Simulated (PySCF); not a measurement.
BCl2, charge +1, singlet, geometry from GFN2-xTB (a state made from the parent by changing its charge); PySCF with CCSD/STO-3G.

Starting point, a job that works:

The PySCF input:
```python
from pyscf import gto, scf, cc

mol = gto.Mole()
mol.atom = '''
    Cl   -0.00000000   -0.00000000   -1.57152695
    B     0.00000000    0.00000000    0.00000000
    Cl    0.00000000    0.00000000    1.57152695
'''
mol.basis = 'sto-3g'
mol.charge = 1
mol.verbose = 4
mol.build()

mf = scf.RHF(mol)
mf.kernel()

mycc = cc.CCSD(mf)
mycc.kernel()
print('E(CCSD) = %.10f' % mycc.e_tot)
mf.analyze()
```

It converges to -933.35355 Eh.

Edit:
```diff
 mf = scf.RHF(mol)
-mf.kernel()
```

What happens when this is run?

The SCF wasn't run ahead of the correlated step. The program accepts it and gives the same energy as the correct input, -933.35355 Eh, so here the slip does no harm.

Edit:
```diff
 mol.atom = '''
+Cl   -0.00000000   -0.00000000   -1.57152695
```

What happens when this is run?

The line of atom 1 was pasted twice. The program stops before any SCF cycle: `RuntimeError: Electron number 55 and spin 0 are not consistent`.

Edit:
```diff
 mol.charge = 1
+mol.max_memory = 4
 mol.build()
```

Predict the outcome of the edited job.

max_memory was typed in GB, but PySCF reads MB. The program accepts it and gives the same energy as the correct input, -933.35355 Eh, so here the slip does no harm.

Edit:
```diff
 mol.charge = 1
+mol.spin = 2
 mol.build()
-mf = scf.RHF(mol)
+mf = scf.UHF(mol)
 mf.kernel()
```

What does the program do after this edit?

The spin was typed as 2, another state of the same parity. The run ends without an error, but with the wrong result: -933.06993 Eh against -933.35355 Eh for the correct input (178.0 kcal/mol). Signs: electrons (alpha, beta) 20, 18 in place of 19, 19; <S^2> 2.01 in place of 0.00.
